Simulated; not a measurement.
Reactions of F₃H₂NSi (`N[Si](F)(F)F`).

Gas-phase electronic energies from the program, PBE0-D4/def2-TZVP geometries. CBS: MP2 limit from def2 TZ/QZ plus the TZ coupled-cluster correction, frozen cores. This one scheme is used for every species. def2 core potentials past Kr. For Ge, I, Sn, Zr outer-core shells are correlated without core-valence functions, which leaves a few kJ/mol of doubt a bond. Scalar relativity is left out up to krypton. One conformer a species, not always the lowest.

```
                                                                                        reaction  CCSD/CBS(def2) (kJ/mol)
              `N[Si](F)(F)F` + `C[NH][Al]([NH2])[OH]` → `CN[Si](F)(F)F` + `[NH2][Al]([NH2])[OH]`                       -6
        `N[Si](F)(F)F` + `[OH][GeH2][NH][SiH](O)O` → `O[SiH](O)N[Si](F)(F)F` + `[NH2][GeH2][OH]`                       16
                                                     `N[Si](F)(F)F` + H₂S → `F[Si](F)(F)S` + NH₃                       22
                               `N[Si](F)(F)F` + `C[SiH2]B(F)F` → `FB(F)[Si](F)(F)F` + `C[SiH2]N`                       42
                                     `N[Si](F)(F)F` + `NB[SiH2]N` → `N[SiH2][Si](N)(F)F` + `NBF`                       12
`N[Si](F)(F)F` + `[CH3][SnH]([F])[NH]C(C)(C)C` → `CC(C)(C)N[Si](F)(F)F` + `[CH3][SnH]([NH2])[F]`                       -1
      `N[Si](F)(F)F` + `C#[C][Zr]([OH])([OH])[Cl]` → `N[Si](O)(F)F` + `C#[C][Zr]([OH])([F])[Cl]`                       -2
                                     `N[Si](F)(F)F` + `FC[SiH2]I` → `F[Si](F)(F)I` + `N[SiH2]CF`                       45
             `N[Si](F)(F)F` + `[NH2][GeH2][SiH](N)O` → `N[SiH](O)[Si](N)(F)F` + `[NH2][GeH2][F]`                      105
                                     `N[Si](F)(F)F` + `CO[SiH2]N` → `N[SiH2]O[Si](N)(F)F` + `CF`                       15
```

Q: Give the CCSD(T)/CBS values in the same order. (Estimate.)

A: the program gave: -6, 18, 19, 41, 11, 1, -3, 44, 103, 15 kJ/mol.

Largest T1 diagnostic: 0.017, for `C#[C][Zr]([OH])([F])[Cl]`.

Wall times of runs on species here (3 to 22 atoms): PBE0-D4/def2-TZVP relaxation (31 runs), 0.6 to 76 s each on 2 to 6 threads, plus one NVIDIA H100 GPU for 10 of the runs; PBE0-D4/def2-TZVP vibrational analysis (19 runs), 2.9 s to 4.2 min each on 2 to 4 threads, plus one NVIDIA H100 GPU for one of the runs. They ran on various AMD EPYC, Arm Neoverse and Intel Xeon processors (where recorded). Some hosts and some GPUs were shared with other jobs. The program was a development build.
